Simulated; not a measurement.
Input (wB97M-V/def2-TZVPD):

Input:
```yaml
crystal:
  periodic: [false, false, false]
  atoms:
    - {symbol: O, position_ang: [0.00000000, 0.00000000, 0.00000000]}
    - {symbol: B, position_ang: [-1.16475675, -0.65077146, 0.00373208]}
    - {symbol: H, position_ang: [-1.67657657, -0.90969153, -1.04264628]}
    - {symbol: H, position_ang: [-1.64842851, -0.94805122, 1.05330018]}
    - {symbol: B, position_ang: [1.16475675, 0.65077146, -0.00373208]}
    - {symbol: H, position_ang: [1.15140749, 1.84376938, 0.01828126]}
    - {symbol: H, position_ang: [2.17359758, 0.01397338, -0.02893516]}
basis:
  gaussian:
    orbitals: def2-TZVPD
hamiltonian:
  xc: {name: wB97M-V}
magnetization: {spin_polarized: true, initial_magnetization: 2}
```

Output:

```
Functional definition: wB97M-V
integrals: 0.06 GiB planned
718 factors; their error is unknown
integrals: 0.09 GiB planned
318 factors; integrals over basis functions are off by at most 8.4e-6 eV
mean field: 0.87 GiB planned
mean field evaluation 1: about -3456.9644 eV, gradient 2.9e1 eV
mean field evaluation 2: about -3455.8881 eV, gradient 3.5e1 eV
mean field evaluation 4: about -3459.9284 eV, gradient 7.7e-1 eV
mean field evaluation 8: about -3459.9343 eV, gradient 1.3e-1 eV
mean field evaluation 16: about -3459.9344 eV, gradient 1.3e-4 eV
mean field -3459.93435089 eV, -127.1502421676 hartree, gradient 1.8e-5 eV, S^2 2.003884; 2 other end points of the search recorded, 0 dependent functions left out
reference -3459.93441282 eV, -127.1502444432 hartree; 12, 10 occupied and 138, 140 virtual orbitals, 718 factors
Total energy: -3459.93441282 eV, -127.1502444432 hartree
```

This state (charge 0, triplet) is run at the relaxed geometry of the species with charge 0 and multiplicity 1, and is a spin state other than that species' own.
